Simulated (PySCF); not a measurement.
Order these species by their calculated properties.

All species are isolated and taken at one optimised geometry, non-relativistic unless stated. Electronic properties by PySCF.

The conformers computed, where there is a choice (atom-mapped SMILES and torsion angles):
- `[CH3:1][NH:2][Si:3]([NH2:4])([NH2:5])[F:6]`: C1–N2–Si3–N4 46°, H–N4–Si3–N2 -91°, H–N4–Si3–N2 49°, H–N5–Si3–N2 -60°, H–N5–Si3–N2 165°
- `[CH3:1]/[CH:2]=[CH:3]/[S:4]([CH3:5])(=[O:6])=[O:7]`: C2–C3–S4–C5 -112°
- `[CH2:1]=[CH:2][CH2:3][S:4]([CH3:5])(=[O:6])=[O:7]`: C1–C2–C3–S4 -114°, C2–C3–S4–C5 65°
- `[CH3:1][CH:2]([CH3:3])[CH:4]=[O:5]`: C1–C2–C4–O5 122°
- `[CH2:1]=[CH:2][S:3](=[O:4])(=[O:5])[CH2:6][CH3:7]`: C1–C2–S3–O4 18°, C2–S3–C6–C7 -59°

The conformers of `CSC1OCCO1` aren't listed.

(1) Rank by HOMO energy, highest first (PBE0/def2-SVPD at GFN2-xTB geometries).
A. `S(C)(=O)(=O)/C=C/C`
B. `CC(C)C=O`
C. `N[Si](NC)(F)N`
D. `CSC1OCCO1`
E. `C=CCS(C)(=O)=O`

(2) Give the two extremes of that set in hartree.

(3) Rank by smallest rotational constant, lowest first (GFN2-xTB).
A. `C/C=C/S(C)(=O)=O`
B. `CN[Si](N)(N)F`
C. `C=CCS(C)(=O)=O`
D. `C=CS(=O)(=O)CC`

(4) Rank by static isotropic polarisability, highest first (PBE0/def2-SVPD at GFN2-xTB geometries).
A. `C#CC1=CC(C#N)=C[SiH2]1`
B. `CC(C)C=O`
C. `C=CCS(C)(=O)=O`
D. `CN[Si](N)(N)F`

(5) Rank by lowest singlet excitation, lowest first (TDDFT PBE0/def2-SVPD at GFN2-xTB geometries).
A. `N(C)[Si](N)(N)F`
B. `C=CS(=O)(=O)CC`
C. `C#CC1=CC(C#N)=C[SiH2]1`
D. `CSC1OCCO1`
E. `CC(C)C=O`
F. `C=CCS(C)(=O)=O`

(6) Give the two extremes of that set as wavelengths.

(7) Rank by dipole moment, lowest first (PBE0/def2-SVPD at GFN2-xTB geometries).
A. `C=CS(=O)(=O)CC`
B. `O=S(/C=C/C)(C)=O`
C. `CC(C=O)C`
D. `C=CCS(C)(=O)=O`

(8) Rank by lowest triplet excitation (Tamm–Dancoff), lowest first (TDA PBE0/def2-SVPD at GFN2-xTB geometries).
A. `CSC1OCCO1`
B. `C/C=C/S(C)(=O)=O`
C. `CN[Si](N)(F)N`
D. `C#CC1=CC(C#N)=C[SiH2]1`
E. `CC(C)C=O`
F. `C=CCS(C)(=O)=O`

Results:

(1) D (-6.47 eV), C (-6.96 eV), B (-7.38 eV), E (-7.92 eV), A (-8.26 eV).

(2) `C/C=C/S(C)(=O)=O`: -0.304 Eh; `CSC1OCCO1`: -0.238 Eh.

(3) A (1.284 GHz), C (1.483 GHz), D (1.650 GHz), B (1.990 GHz).

(4) A (115.3 au), C (75.9 au), D (61.1 au), B (52.8 au).

(5) C (3.54 eV), E (4.29 eV), D (5.39 eV), B (5.58 eV), A (6.08 eV), F (6.39 eV).

(6) `C#CC1=CC(C#N)=C[SiH2]1`: 350 nm; `C=CCS(C)(=O)=O`: 194 nm.

(7) C (3.03 D), D (4.81 D), A (4.97 D), B (5.18 D).

(8) D (2.00 eV), E (3.64 eV), F (4.28 eV), B (4.41 eV), A (4.91 eV), C (5.90 eV).

Run times: 7 timed runs behind this (TDDFT PBE0/def2-SVPD; inputs of 13 to 15 atoms) took 14 to 66 s of wall time each (median 34 s), on one thread of various AMD EPYC, Arm Neoverse and Intel Xeon processors (where recorded). Some hosts were shared with other jobs.
